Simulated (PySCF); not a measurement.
**Calculated NMR data**

PySCF 2.14 calculation with NMR shieldings at PBE0/pcSseg-1/GIAO and structure optimised with GFN2-xTB; non-relativistic, fast rotation and ring inversion assumed for equivalent nuclei, one conformer, gas phase.

Shifts are taken against calculated references (same method and geometry level): $^{1}$H, $^{13}$C vs TMS. Where no couplings were computed, multiplicities follow the n + 1 count of equivalent neighbours, and m marks all less simple cases (inequivalent or close neighbours, rings, F or P nearby). Shifts are as computed. Against solution values, carbons near 30 ppm lie about +3 ppm off and those near 130 ppm about +5 ppm; carbons on Cl a further +6 ppm. Of 1211 compounds with measured shifts, 218 miss one by over three times the rms of a fit or turn the order of signals round; such compounds aren't used in these exercises. Carbons bonded to Cl come out too deshielded. OH and NH positions are gas-phase values without hydrogen bonding to other molecules.

Compound 1 (C$_{6}$H$_{5}$Cl). $^{1}$H NMR (500 MHz, computed): δ 7.10 (d, 1H), 6.48 (m, 1H), 6.35 (m, 1H), 5.63 (s, 2H). $^{13}$C{$^{1}$H} NMR (computed): δ 183.8 (C), 179.8 (C), 137.3 (CH), 135.3 (CH), 114.3 (CH), 103.7 (CH2). Structure: `C=C=C=C/C=C\Cl`.

Compound 2 (C$_{6}$H$_{5}$Cl). $^{1}$H NMR (500 MHz, computed): δ 7.43 (d, 1H), 7.17 (d, 1H), 5.93 (s, 1H), 5.02 (m, 1H), 4.98 (m, 1H). $^{13}$C{$^{1}$H} NMR (computed): δ 154.7 (CH), 153.6 (C), 152.4 (CH), 149.7 (C), 113.0 (CH), 101.3 (CH2). Structure: SMILES C=C1C=C/C1=C\Cl.

Compound 3 (C$_{5}$H$_{11}$N$_{3}$Si). $^{1}$H NMR (500 MHz, computed): δ 11.02 (br s, 1H), 7.81 (s, 1H), 0.33 (s, 9H). $^{13}$C{$^{1}$H} NMR (computed): δ 141.6 (CH), 138.6 (C), -0.5 (CH3). Structure: `c1c([Si](C)(C)C)[nH]nn1`.

Timing: 3 timed runs behind this (PBE0/pcSseg-1 NMR shielding; inputs of 12 to 20 atoms) took 12 s to 1.9 min of wall time each, on one thread of AMD EPYC 7R43 or Arm Neoverse V2 (where recorded). Some hosts were shared, so the times are rough.
